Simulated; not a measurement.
The numbers below are computed, except where a source is named.
Pt IV, 75 electrons, occupied as [Xe] 4f14 5d6.5 6d0.5 (fractional occupations, a model configuration). Code: a radial shooting solver on a logarithmic mesh with Libxc functionals. Model: non-relativistic Kohn-Sham, r2SCAN, spin-polarised, spherical densities, point nucleus; open shells are filled with parallel spins first (spin-orbit coupling, left out, can overturn this in heavy ions); meta-GGA in the generalised Kohn-Sham scheme; relativity is left out, which matters for an element this heavy.

Unscreened Slater integrals over Kohn-Sham orbitals (eV). They are taken over the spin-up orbitals. Empty in this configuration: 6s.

integral     value
F0(6d,6d)   6.0324
F2(6d,6d)   3.3451
F4(6d,6d)   2.2923
F0(6d,5d)   7.6002
F2(6d,5d)   1.7313
F4(6d,5d)  0.76032
G0(6d,5d)  0.38432
G2(6d,5d)  0.49603
G4(6d,5d)  0.41008
F0(6d,5p)   7.7592
F2(6d,5p)   1.4096
G1(6d,5p)  0.68042
G3(6d,5p)  0.49301
F0(6d,5s)   7.8077
G2(6d,5s)  0.61732
F0(6d,6s)   7.0639
G2(6d,6s)   1.9504
F0(5d,5d)   17.158
F2(5d,5d)   9.0609
F4(5d,5d)   6.0585
F0(5d,5p)   18.953
F2(5d,5p)   9.7606
G1(5d,5p)   12.095
G3(5d,5p)   7.5318
F0(5d,5s)   19.468
G2(5d,5s)   8.8757
F0(5d,6s)   11.593
G2(5d,6s)   1.9961
F0(5p,5p)   21.572
F2(5p,5p)   11.701
F0(5p,5s)   22.386
G1(5p,5s)   15.536
F0(5p,6s)   12.019
G1(5p,6s)  0.91054
F0(5s,5s)   23.322
F0(5s,6s)   12.138
G0(5s,6s)  0.59959
F0(6s,6s)   9.7481

Derived for the open shells (J is the average intra-shell exchange parameter used in DFT+U). 5d: Racah B = F2/49 - 5 F4/441 = 0.1162 eV, C = 35 F4/441 = 0.4808 eV, C/B = 4.14, F4/F2 = 0.669, J = (F2 + F4)/14 = 1.080 eV. 6d: Racah B = F2/49 - 5 F4/441 = 0.04228 eV, C = 35 F4/441 = 0.1819 eV, C/B = 4.30, F4/F2 = 0.685, J = (F2 + F4)/14 = 0.4027 eV.

Cost: the calculation behind this took 0.28 s of wall time on one thread (processor not recorded).
